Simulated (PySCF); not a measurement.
Species: Zr(C5H4F)Cl3, C5H4Cl3FZr (singlet state).
SMILES: `F[c-]12->[Zr+]345([Cl])([Cl])([Cl])<-[cH]([cH]->3[cH]->41)[cH]->52`

A linear-response calculation (PySCF, def2-SVPD basis, gas phase, vertical, core orbitals frozen in the response) gave these numbers; the functional is withheld.

Orbital energies (eV): HOMO-3 -9.15, HOMO-2 -8.79, HOMO-1 -8.02, HOMO -7.76, LUMO -2.48, LUMO+1 -2.37, LUMO+2 -2.10.

```
state  E (eV)       f  main configurations (H = HOMO, L = LUMO)
   S1    4.27  0.0034                                 H→L (91%)
   S2    4.43   0.017                               H→L+1 (90%)
   S3    4.54  0.0023                  H-1→L (53%), H→L+2 (44%)
   S4    4.60  0.0091                             H-1→L+1 (82%)
   S5    4.61   0.028                  H→L+2 (50%), H-1→L (33%)
   S6    4.86   0.019                             H-1→L+2 (92%)
```

Triplets, Tamm–Dancoff:

```csv
state,E (eV),λ (nm),"main configurations (H = HOMO, L = LUMO)"
T1,3.94,314.3,H→L (97%)
T2,4.05,306.0,H→L+1 (95%)
T3,4.24,292.7,H-1→L (89%)
T4,4.37,283.5,H-1→L+1 (95%)
```

Vertical ionisation energy by ΔSCF with the same functional: 9.57 eV. Mean static polarisability: 133.4 au.

Question: Name the functional.
A. CAM-B3LYP
B. B3LYP
C. PBE
D. HF

Answer: B. B3LYP is a global hybrid with 20% exact exchange. In this run −ε(HOMO) = 7.76 eV differs from the ΔSCF value by -1.81 eV, and S1 differs from the orbital gap of 5.28 eV by -1.01 eV. The ratio −ε(HOMO)/IP is 0.81. Usual ranges for neutral molecules in this basis: 0.67 to 0.83 with B3LYP, 0.5 to 0.7 with PBE, 0.85 to 0.93 with CAM-B3LYP; with Hartree–Fock the ratio is 1 or more (Koopmans' value less the relaxation energy is the ΔSCF value). The other options: PBE, a GGA without exact exchange; HF, time-dependent Hartree–Fock, 100% exact exchange; CAM-B3LYP, range-separated, 19% exact exchange at short range and 65% at long range (ω = 0.33 bohr⁻¹).

Level of theory: TDDFT B3LYP/def2-SVPD, vertical, gas phase, core orbitals frozen in the response, def2 core potentials past Kr (PySCF 2.14.0, density-fitted response routines). Geometry: PBE0-D3(BJ)/def2-SVP; no solvent, vibrations or thermal averaging. Spin–orbit coupling is left out.

On one thread of an Intel Xeon at 2.50 GHz, shared host with 64 logical CPUs at a one-minute load of 63, this took 22 min of wall time (grids of density and orbitals included) and 1.5 GiB of memory at its peak.
